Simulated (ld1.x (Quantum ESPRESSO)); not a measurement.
## What one change does to a pseudopotential (Am (Z = 95), TM)

* Element: americium
* Generator: ld1.x (Quantum ESPRESSO) 7.5
* Type: norm-conserving Troullier–Martins (Kleinman–Bylander form)
* Functional: PBE
* Relativity: scalar-relativistic
* Frozen core: [Rn]
* Valence charge: 9
* Reference configuration: 5f7 6d0 7s2 7p0
* Partial waves: 7p (bound, empty): rc 4.20 bohr; 6d (bound, empty): rc 3.25 bohr; 5f (bound): rc 1.30 bohr; 7s (bound): rc 3.10 bohr
* Local potential: the s channel
* Core correction: a·sin(br)/r model core inside 0.80 bohr

All-electron outer shells of the reference configuration (PBE, scalar-relativistic, ld1.x):

```json
{"shell": "6s", "level (eV)": "-50.82", "outermost node (bohr)": "0.73", "outermost maximum (bohr)": "1.26"}
{"shell": "6p", "level (eV)": "-22.86", "outermost node (bohr)": "0.83", "outermost maximum (bohr)": "1.52"}
{"shell": "7s", "level (eV)": "-3.88", "outermost node (bohr)": "1.66", "outermost maximum (bohr)": "3.43"}
{"shell": "5f", "level (eV)": "-2.53", "outermost node (bohr)": "0.41", "outermost maximum (bohr)": "0.96"}
{"shell": "6d", "level (eV)": "-1.18", "outermost node (bohr)": "1.01", "outermost maximum (bohr)": "2.45"}
{"shell": "7p", "level (eV)": "-0.94", "outermost node (bohr)": "2.15", "outermost maximum (bohr)": "5.12"}
```

Change: all radii but the core radius scaled by about 1.25 (s 3.86, p 5.24, d 4.06, f 1.62 bohr).

Cutoffs: the cutoffs (Ry, on a coarse ladder) from which the occupation-weighted sum of valence levels, in a spherical-Bessel basis at the reference potential, stays within 10 and 1 mRy of its value at 400 Ry; they do not see the model core or the augmentation charge, which bear on the density cutoff. Errors are all-electron minus pseudo energies relative to the spin-unpolarised reference configuration.

What does the change do?

The potential gets softer (140 Ry and 160 Ry → 110 Ry and 140 Ry); the number of tests that count goes from 7 to 5; the errors of the 5 common tests hardly move; neither file shows a bound ghost at the reference potential, the only one tested. A larger radius leaves more room for a smooth pseudo-wave, so fewer plane waves are needed.

```csv
quantity,base,changed
"cutoff, loose",140 Ry,110 Ry
"cutoff, tight",160 Ry,140 Ry
loose cutoff by channel (10 mRy a level),"f 120 Ry, s 6 Ry","f 100 Ry, s 6 Ry"
bound ghosts,none,none
"tests counted (converged, no solver errors)",7 of 7,5 of 7
"error for 5f7 6d0 7s1 7p0, meV [ΔE 6.39 eV]",-16,-15
"error for 5f7 6d0 7s0 7p0, meV [ΔE 18.27 eV]",-92,-97
"error for 5f6 6d0 7s0 7p0, meV [ΔE 40.96 eV]",-1242,-1290
"error for 5f6 6d1 7s1 7p0, meV [ΔE 9.68 eV]",-550,-571
"error for 5f5 6d0 7s0 7p0, meV [ΔE 77.99 eV]",-4984,-5019
```

Base: These tests converged, but a pseudo level misses the all-electron one widely, so the file describes the atom poorly there or has found another state: 5f6 6d0 7s0 7p0: 5f by 2.4 eV (a node warning on the way); 5f5 6d0 7s0 7p0: 5f by 5.2 eV. Changed file: Tests not counted: 5f6 6d0 7s2 7p0 (solver errors, printed error -735 meV); 5f7 6d0 7s1.5 7p0 (solver errors, printed error -3.9 meV). These tests converged, but a pseudo level misses the all-electron one widely, so the file describes the atom poorly there or has found another state: 5f6 6d0 7s0 7p0: 5f by 2.5 eV (a node warning on the way); 5f5 6d0 7s0 7p0: 5f by 5.1 eV (a node warning on the way).

Cost: of two timed runs behind this, the shorter took 2.9 s of wall time and the longer 3.1 s, on one thread (processor not recorded).
